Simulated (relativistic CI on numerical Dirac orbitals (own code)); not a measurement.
Hs⁷⁹⁺: sensitivity of the levels to the model

Base calculation: Dirac-Coulomb-Breit CI, KLI orbitals optimised for each configuration, model QED (radiative potential, 1s self-energy scaled to tabulated hydrogen-like ionisation energies), unscaled Slater integrals.

Configuration list (outside the closed core [Ar]): 3d10 4s, 3d10 4p, 3d10 4d, 3d10 4f, 3d10 5s, 3d10 5p, 3d10 5d, 3d10 5f, 3d9 4s2, 3d10 5g, 3d9 4p2, 3d8 4s 4p2, 3d10 6s, 3d9 4p 4d, 3d9 4s 4p, 3d10 6p. Levels of other configurations are missing.

Variants: (1) P86 correlation estimate. Shifts of the energy above 3d10 4s 2S_1/2, in eV, for the lowest level and the first level of each name with at least 55 % of one term (blank where a level changes its place among those of its configuration and J or its character, or is not in the variant):

| Level | Base | Δ(1) |
| --- | --- | --- |
| 3d10 4s 2S_1/2 | 0.00 | 0.00 |
| 3d10 4p 2P°_1/2 | 196.25 | +0.07 |
| 3d10 4p 2P°_3/2 | 987.36 | +0.07 |
| 3d10 4d 2D_3/2 | 1258.02 | +0.23 |
| 3d10 4d 2D_5/2 | 1405.25 | +0.23 |
| 3d10 4f 2F°_5/2 | 1680.70 | -0.41 |
| 3d10 4f 2F°_7/2 | 1727.67 | -0.41 |
| 3d10 5s 2S_1/2 | 2930.04 | -0.08 |
| 3d10 5p 2P°_1/2 | 3026.11 | -0.02 |
| 3d10 5p 2P°_3/2 | 3403.99 | -0.02 |
| 3d10 5d 2D_3/2 | 3535.49 | +0.06 |
| 3d10 5d 2D_5/2 | 3608.34 | +0.06 |
| 3d9 4s2 2D_5/2 | 3694.38 | +1.56 |
| 3d10 5f 2F°_5/2 | 3732.41 | -0.30 |
| 3d10 5f 2F°_7/2 | 3758.27 | -0.30 |
| 3d10 5g 2G_7/2 | 3827.21 | +0.57 |
| 3d10 5g 2G_9/2 | 3839.25 | +0.57 |
| 3d9 4s2 2D_3/2 | 4093.98 | +1.56 |
| 3d9 4s 4p 4F°_3/2 | 4266.06 | +1.63 |
| 3d10 6s 2S_1/2 | 4400.30 | +0.18 |
| 3d10 6p 2P°_1/2 | 4453.73 | +0.19 |
| 3d9 4s 4p 4F°_9/2 | 4659.51 | +1.63 |

At this charge energies of transitions that change n are usually good to better than 1 %, and those within a shell (Δn = 0) to a few per cent.

Ionisation energy from the two ground configurations alone: base 7343.6 eV. The NIST ASD value (theoretical) is 7340 eV.

LS names give the leading component of a level, which can be under half, so a name can repeat, a term be missing and a line seem to break the LS rules.

Run times: two timed runs behind this took 1 s of wall time each, on one thread (processor not recorded).
